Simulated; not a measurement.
The input (input.yaml):

```yaml
crystal:
  periodic: [false, false, false]
  atoms:
    - { symbol: Ge, position_ang: [0.0, 0.0, 0.0] }
    - { symbol: O, position_ang: [0.0, 0.0, 2.12] }
    - { symbol: H, position_ang: [-0.9095, -0.2814, 2.4571] }
    - { symbol: Cl, position_ang: [2.0935, 0.0, -0.7393] }
    - { symbol: Cl, position_ang: [-1.0456, 1.8115, -0.7393] }
    - { symbol: Cl, position_ang: [-1.0456, -1.8115, -0.7393] }
    - { symbol: S, position_ang: [1.3309, -2.021, 0.8041] }
    - { symbol: H, position_ang: [0.5459, -3.1743, 0.6869] }
    - { symbol: H, position_ang: [0.6921, -1.0511, 1.9464] }
basis:
  gaussian: { orbitals: def2-SVP }
hamiltonian:
  xc: pbe
  dispersion: d4
relax:
  f_tol: 0.15
  max_steps: 25
  restrain:
    - { distance: [0, 6], at: 2.25, k: 30.0 }
    - { distance: [8, 1], at: 1.01, k: 30.0 }
    - { distance: [0, 1], at: 2.97, k: 30.0 }
    - { distance: [8, 6], at: 2.6, k: 30.0 }
```

Command:

```bash
$ dft run input.yaml --threads 4 --pin off --max-ram 5120MiB --backend cpu --events-out ev --progress --plain --runs-dir out
```

Hardware: 4 threads of Arm Neoverse V1, on a shared host.

**Question.** Roughly how long does this run take, and how much memory?

**Answer.** 41 s, with a peak of 0.21 GiB, for 23 ionic steps.
